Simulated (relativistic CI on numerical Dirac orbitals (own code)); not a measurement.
## Line list: Electric-dipole lines, Ra⁴⁴⁺

Method of calculation: Dirac-Coulomb-Breit CI, orbitals from a KLI potential per configuration, QED by a radiative potential, unscaled Slater integrals (own radial code, finite nucleus).

Configuration list (outside the closed core [Ar] 3d10): 4s2 4p6 4d8, 4s2 4p6 4d7 4f, 4s2 4p5 4d9, 4s 4p6 4d9, 4s2 4p5 4d8 4f, 4s 4p6 4d8 4f, 4s2 4p6 4d7 5s, 4s2 4p6 4d6 4f 5s, 4s2 4p6 4d7 5p, 4s2 4p5 4d8 5s, 4s2 4p6 4d7 5f, 4p6 4d9 4f, 4s2 4p6 4d6 5s 5p, 4s 4p6 4d7 4f 5s, 4s2 4p5 4d8 5d, 4s2 4p6 4d7 6p, 4s 4p6 4d8 5p, 4s2 4p6 4d7 6f, 4s2 4p5 4d8 5g, 4p6 4d9 5p, 4s2 4p5 4d8 6s, 4p6 4d8 4f 5s, 4s2 4p6 4d7 7p, 4p6 4d10, 4p5 4d10 4f, 4p6 4d9 5s, 4p5 4d10 5s, 4p5 4d9 4f 5s. Double excitations out of closed p, d and f shells are left out; levels of such configurations are missing from the list, as are those of other unlisted configurations, and high levels can miss mixing partners. These lack a partner that the ground configuration has and come out too high: 4s2 4p5 4d8 5d, 4s2 4p5 4d8 5g, 4s2 4p5 4d8 6s.

| λ vac (Å) | Lower | Upper | A (s⁻¹) | E lower (Ry) | E upper (Ry) |
| --- | --- | --- | --- | --- | --- |
| 26.034 | 4s2 4p6 4d8 3F_3 [4] | 4s2 4p5 4d9 1F°_3 [225] | 2.74e+12 | 3.1087 | 38.1113 |
| 26.463 | 4s2 4p6 4d8 1G_4 [7] | 4s2 4p5 4d9 1F°_3 [225] | 7.34e+12 | 3.6763 | 38.1113 |
| 26.496 | 4s2 4p6 4d8 3P_2 [5] | 4s2 4p5 4d9 3P°_2 [224] | 4.16e+12 | 3.4784 | 37.8715 |
| 27.208 | 4s2 4p6 4d8 3F_2 [8] | 4s2 4p5 4d9 3F°_2 [251] | 5.99e+12 | 6.5053 | 39.9976 |
| 34.734 | 4s2 4p6 4d8 3F_4 [1] | 4s2 4p6 4d7 4f 3D°_3 [157] | 6.40e+12 | 0.0000 | 26.2360 |
| 34.771 | 4s2 4p6 4d8 1D_2 [2] | 4s2 4p6 4d7 4f 1D°_2 [164] | 5.89e+12 | 0.3497 | 26.5575 |
| 34.836 | 4s2 4p6 4d8 3F_3 [4] | 4s2 4p6 4d7 4f 3F°_3 [208] | 3.12e+12 | 3.1087 | 29.2674 |
| 34.841 | 4s2 4p6 4d8 3F_4 [1] | 4s2 4p6 4d7 4f 3F°_4 [156] | 3.38e+12 | 0.0000 | 26.1552 |
| 34.842 | 4s2 4p6 4d8 1D_2 [2] | 4s2 4p6 4d7 4f 1F°_3 [163] | 5.84e+12 | 0.3497 | 26.5037 |
| 34.862 | 4s2 4p6 4d8 3P_2 [5] | 4s2 4p6 4d7 4f 3D°_2 [213] | 3.79e+12 | 3.4784 | 29.6177 |
| 34.863 | 4s2 4p6 4d8 3P_1 [6] | 4s2 4p6 4d7 4f 3P°_1 [215] | 4.47e+12 | 3.6510 | 29.7893 |
| 34.866 | 4s2 4p6 4d8 3F_4 [1] | 4s2 4p6 4d7 4f 3G°_5 [154] | 6.16e+12 | 0.0000 | 26.1364 |
| 34.889 | 4s2 4p6 4d8 3P_0 [3] | 4s2 4p6 4d7 4f 1P°_1 [184] | 6.43e+12 | 1.1744 | 27.2937 |
| 34.902 | 4s2 4p6 4d8 1D_2 [2] | 4s2 4p6 4d7 4f 1P°_1 [162] | 6.61e+12 | 0.3497 | 26.4591 |
| 34.915 | 4s2 4p6 4d8 3F_4 [1] | 4s2 4p6 4d7 4f 3F°_4 [153] | 3.46e+12 | 0.0000 | 26.0997 |
| 34.921 | 4s2 4p6 4d8 1G_4 [7] | 4s2 4p6 4d7 4f 1H°_5 [214] | 6.80e+12 | 3.6763 | 29.7715 |
| 35.022 | 4s2 4p6 4d8 3F_3 [4] | 4s2 4p6 4d7 4f 3D°_2 [206] | 4.07e+12 | 3.1087 | 29.1287 |
| 35.094 | 4s2 4p6 4d8 3P_1 [6] | 4s2 4p6 4d7 4f 3D°_2 [213] | 2.74e+12 | 3.6510 | 29.6177 |
| 35.113 | 4s2 4p6 4d8 3P_2 [5] | 4s2 4p6 4d7 4f 3D°_3 [210] | 5.22e+12 | 3.4784 | 29.4306 |
| 35.113 | 4s2 4p6 4d8 3F_3 [4] | 4s2 4p6 4d7 4f 3G°_4 [205] | 5.80e+12 | 3.1087 | 29.0608 |
| 35.229 | 4s2 4p6 4d8 3F_2 [8] | 4s2 4p6 4d7 4f 3G°_3 [222] | 6.55e+12 | 6.5053 | 32.3724 |
| 35.317 | 4s2 4p6 4d8 1G_4 [7] | 4s2 4p6 4d7 4f 1G°_4 [211] | 4.89e+12 | 3.6763 | 29.4787 |
| 35.609 | 4s2 4p6 4d8 1G_4 [7] | 4s2 4p6 4d7 4f 3F°_3 [208] | 2.82e+12 | 3.6763 | 29.2674 |
| 36.164 | 4s2 4p6 4d8 1S_0 [9] | 4s2 4p6 4d7 4f 1P°_1 [223] | 4.58e+12 | 7.4923 | 32.6903 |
| 37.413 | 4s2 4p6 4d8 3F_2 [8] | 4s2 4p6 4d7 4f 3F°_2 [221] | 3.04e+12 | 6.5053 | 30.8625 |
| 41.355 | 4s2 4p6 4d7 4f 5H°_7 [29] | 4s2 4p5 4d8 4f 3H_6 [315] | 1.89e+12 | 20.3238 | 42.3589 |
| 41.428 | 4s2 4p6 4d7 4f 5I°_8 [25] | 4s2 4p5 4d8 4f 5H_7 [310] | 2.31e+12 | 20.1608 | 42.1573 |
| 41.454 | 4s2 4p6 4d7 4f 3I°_7 [16] | 4s2 4p5 4d8 4f 3H_6 [290] | 2.23e+12 | 19.4769 | 41.4597 |
| 43.955 | 4s2 4p6 4d7 4f 5H°_6 [15] | 4s2 4p5 4d8 4f 5H_6 [255] | 1.07e+12 | 19.3960 | 40.1279 |
| 44.162 | 4s2 4p6 4d7 4f 3I°_7 [16] | 4s2 4p5 4d8 4f 3I_7 [253] | 9.22e+11 | 19.4769 | 40.1114 |

Terms are leading LS components. Brackets give the number of a level in order of energy, since labels repeat. The list gives strong lines, with weight on those to low levels, without lines whose two gauges differ by over a factor of 2.5, among the lowest 400 of 5120 levels, so that lines to higher ones, which can be the strongest, are missing. Levels whose partners in the same complex of configurations lie outside the list can be far off, and so can their lines. Rates are taken at the computed energies, electric ones in the length gauge.

At this charge energies of transitions that change n are usually good to better than 1 %, and those within a shell (Δn = 0) to a few per cent.

LS names give the leading component of a level, which can be under half, so a name can repeat, a term be missing and a line seem to break the LS rules.

The run behind this took 6.7 s of wall time on one thread of Arm Neoverse V1. The host was shared with other jobs.
